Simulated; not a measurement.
Molecular dynamics, step by step

C2H6BFO, closed shell, PBE0-D4/def2-SVP. Settings (timestep in fs, temperature in K; T counts 27 degrees of freedom):

```yaml
hamiltonian: {xc: pbe0, dispersion: d4}
md: {n_steps: 30, timestep: 0.75, temperature: 700, ensemble: nve, seed: 61, initial_velocities: maxwell_boltzmann}
```

Start, the saddle point found with PBE0-D4 in triple zeta (not stationary at another level):

B1  (0.105, -0.211, -0.242)
F2  (-1.268, 0.296, -1.238)
O3  (1.296, 0.063, -0.814)
C4  (0.732, 1.287, -0.238)
H5  (-0.712, 1.045, -0.639)
C6  (-0.421, -1.322, 0.700)
H7  (0.677, 2.078, -0.987)
H8  (1.218, 1.608, 0.680)
H9  (-1.373, -1.066, 1.166)
H10  (0.311, -1.534, 1.484)
H11  (-0.565, -2.244, 0.129)
(Å)

```tsv
step	time (fs)	potential energy less the start (meV)	kinetic energy (meV)	T (K)
0	0.00	0.0	814.3	700
2	1.50	159.8	661.0	568
4	3.00	236.0	584.7	503
6	4.50	188.8	627.9	540
8	6.00	235.5	583.1	501
10	7.50	296.5	524.8	451
12	9.00	233.2	587.0	505
14	10.50	114.7	701.2	603
16	12.00	143.8	673.9	579
18	13.50	212.9	607.1	522
20	15.00	133.2	684.3	588
22	16.50	88.9	725.1	623
24	18.00	241.1	581.8	500
26	19.50	179.1	642.8	553
28	21.00	-39.8	851.1	732
30	22.50	100.5	716.9	616
```

Step 10, positions (Å) and forces (eV/Å):

```json
{"atom": "B1", "x": "0.181", "y": "-0.231", "z": "-0.167", "Fx": "1.185", "Fy": "1.319", "Fz": "-1.241"}
{"atom": "F2", "x": "-1.287", "y": "0.296", "z": "-1.219", "Fx": "-0.669", "Fy": "0.400", "Fz": "-0.180"}
{"atom": "O3", "x": "1.337", "y": "0.087", "z": "-0.802", "Fx": "0.041", "Fy": "-0.660", "Fz": "0.066"}
{"atom": "C4", "x": "0.725", "y": "1.271", "z": "-0.280", "Fx": "-0.126", "Fy": "1.437", "Fz": "0.867"}
{"atom": "H5", "x": "-0.893", "y": "1.016", "z": "-0.625", "Fx": "-0.129", "Fy": "-0.581", "Fz": "-0.661"}
{"atom": "C6", "x": "-0.448", "y": "-1.331", "z": "0.644", "Fx": "-2.653", "Fy": "-0.668", "Fz": "1.917"}
{"atom": "H7", "x": "0.496", "y": "2.029", "z": "-1.093", "Fx": "0.164", "Fy": "-0.647", "Fz": "0.753"}
{"atom": "H8", "x": "1.200", "y": "1.766", "z": "0.617", "Fx": "-0.017", "Fy": "-0.541", "Fz": "-0.844"}
{"atom": "H9", "x": "-1.392", "y": "-0.816", "z": "1.172", "Fx": "1.858", "Fy": "-1.383", "Fz": "-0.860"}
{"atom": "H10", "x": "0.239", "y": "-1.691", "z": "1.426", "Fx": "0.002", "Fy": "0.183", "Fz": "0.160"}
{"atom": "H11", "x": "-0.816", "y": "-2.280", "z": "0.145", "Fx": "0.345", "Fy": "1.141", "Fz": "0.023"}
```

Step 12, positions (Å) and forces (eV/Å):

```tsv
atom	x	y	z	Fx	Fy	Fz
B1	0.207	-0.226	-0.158	0.296	0.675	-0.810
F2	-1.294	0.294	-1.219	-0.377	1.182	0.354
O3	1.344	0.089	-0.799	0.412	-0.629	-0.211
C4	0.723	1.270	-0.284	-0.222	1.404	0.793
H5	-0.918	1.055	-0.615	-0.297	-1.526	-1.161
C6	-0.460	-1.338	0.641	-1.936	-0.026	1.546
H7	0.458	2.003	-1.093	0.207	-0.412	0.505
H8	1.208	1.778	0.580	0.122	-0.353	-0.485
H9	-1.364	-0.808	1.165	1.407	-1.196	-0.651
H10	0.223	-1.706	1.418	0.042	0.040	0.214
H11	-0.859	-2.254	0.132	0.346	0.839	-0.092
```

Step 18, positions (Å) and forces (eV/Å):

```
atom       x       y       z      Fx      Fy      Fz
  B1   0.283  -0.210  -0.137  -1.352  -0.939   1.245
  F2  -1.321   0.295  -1.216  -1.956  -1.904  -2.205
  O3   1.372   0.092  -0.793   1.449  -0.453  -1.134
  C4   0.714   1.276  -0.289   0.085  -0.183   0.834
  H5  -1.031   0.994  -0.721   0.623   1.820   1.223
  C6  -0.500  -1.356   0.641   3.229   0.284  -0.754
  H7   0.358   1.916  -1.079  -0.076   0.622  -0.628
  H8   1.275   1.802   0.461   0.484   0.386   0.555
  H9  -1.241  -0.853   1.142  -2.406   1.305   1.602
 H10   0.178  -1.757   1.413  -0.074  -0.320  -0.139
 H11  -0.961  -2.131   0.055  -0.006  -0.617  -0.598
```

Last step (30):

B1  (0.369, -0.219, -0.040)
F2  (-1.412, 0.285, -1.245)
O3  (1.459, 0.085, -0.810)
C4  (0.716, 1.307, -0.272)
H5  (-1.176, 1.012, -0.799)
C6  (-0.526, -1.347, 0.644)
H7  (0.293, 1.874, -1.093)
H8  (1.403, 1.898, 0.295)
H9  (-1.274, -0.908, 1.227)
H10  (0.042, -2.033, 1.313)
H11  (-0.997, -1.930, -0.131)
(Å)

The run took about 41 s on 4 CPU threads of an Arm Neoverse V1 (shared host).
